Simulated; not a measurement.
# ClH6NOSi2: structure from calculated spectroscopic constants

These gas-phase data were calculated for one isomer of ClH6NOSi2 at PBE0-D3(BJ)/def2-SVP (harmonic, unscaled wavenumbers; equilibrium rotational constants with average atomic masses):

```
rotational constants            : 3.779, 1.5, 1.21 GHz
all wavenumbers above 1500 cm⁻¹ : 3720, 3618, 2291, 2280, 2274, 2266, 1543
```

Candidates:

(1) `N[SiH2]O[SiH2]Cl`, a singlet
(2) `O[Si@H](Cl)N[SiH3]`, a singlet

Problem. Which structure fits?

Solution. Candidate (1). 2 modes lie between 3250 and 3800 cm⁻¹, one for each N–H bond, while (2) has 1.

The same quantities for all candidates:

```
     rotational constants (GHz)               wavenumbers above 1500 cm⁻¹  E above the lowest, PBE0-D3(BJ)/def2-SVP (kcal/mol)
(1)            3.779, 1.5, 1.21  3720, 3618, 2291, 2280, 2274, 2266, 1543                                                  0.0
(2)          3.163, 1.727, 1.23        3920, 3618, 2319, 2245, 2237, 2236                                                  9.1
```

Each candidate is one conformer. Programs: an electronic-structure code.

Run times: 4 timed runs behind this (inputs of 11 atoms) took 35 to 88 s of wall time each, on 2 threads of Intel Xeon 6975P-C (Granite Rapids). Launch command: `dft run input.yaml --threads 2 --pin off --max-ram 4350MiB --events-out events.jsonl --progress --plain --runs-dir runs`. The hosts were shared, and the program was a development build.
